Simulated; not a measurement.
The numbers below are computed, except where a source is named.
Q: The mean radii <r> (bohr) of the occupied orbitals of an atom or ion are listed with their occupations. Code: a radial shooting solver on a logarithmic mesh with Libxc functionals. Model: scalar-relativistic Kohn-Sham, r2SCAN, spin-polarised, spherical densities, finite nucleus; meta-GGA in the generalised Kohn-Sham scheme; Fermi nuclear charge, rms radius of each element as measured or else 0.836 A^(1/3) + 0.57 fm.

| orbital | occ. | <r> |
|---|---|---|
| 1s up | 1 | 0.008800 |
| 1s down | 1 | 0.008800 |
| 2s up | 1 | 0.03706 |
| 2s down | 1 | 0.03706 |
| 2p up | 3 | 0.03876 |
| 2p down | 3 | 0.03876 |
| 3s up | 1 | 0.09756 |
| 3s down | 1 | 0.09756 |
| 3p up | 3 | 0.1092 |
| 3p down | 3 | 0.1092 |
| 3d up | 5 | 0.1015 |
| 3d down | 5 | 0.1015 |
| 4s up | 1 | 0.2081 |
| 4s down | 1 | 0.2081 |
| 4p up | 3 | 0.2382 |
| 4p down | 3 | 0.2382 |
| 4d up | 5 | 0.2467 |
| 4d down | 5 | 0.2467 |
| 4f up | 7 | 0.2330 |
| 4f down | 7 | 0.2330 |
| 5s up | 1 | 0.4080 |
| 5s down | 1 | 0.4081 |
| 5p up | 3 | 0.4783 |
| 5p down | 3 | 0.4783 |
| 5d up | 5 | 0.5349 |
| 5d down | 5 | 0.5346 |
| 6s up | 1 | 0.8027 |
| 6s down | 1 | 0.8022 |
| 5f up | 7 | 0.6097 |
| 5f down | 7 | 0.6088 |
| 6p up | 3 | 0.9932 |
| 6p down | 2 | 0.9946 |
| 6d up | 5 | 1.256 |
| 6d down | 5 | 1.251 |
| 7s up | 1 | 1.685 |
| 7s down | 1 | 1.654 |
| 7p up | 2 | 2.152 |

Name the element and its charge. Open shells, if any, are filled with parallel spins first.

A: Z = 118, oganesson, charge +5: Og5+ in [Hg] 5f14 6p5 6d10 7s2 7p2. The 1s radius gives Z: for a bare nucleus <r> = (2 gamma + 1)/(2Z) with gamma = sqrt(1 - (Z/c)^2), 0.008546 bohr for Z = 118, and screening makes it slightly larger (0.008800 here). The occupations add up to 113, and the charge is Z minus that.

Cost: the calculation behind this took 0.46 s of wall time on one thread (processor not recorded).
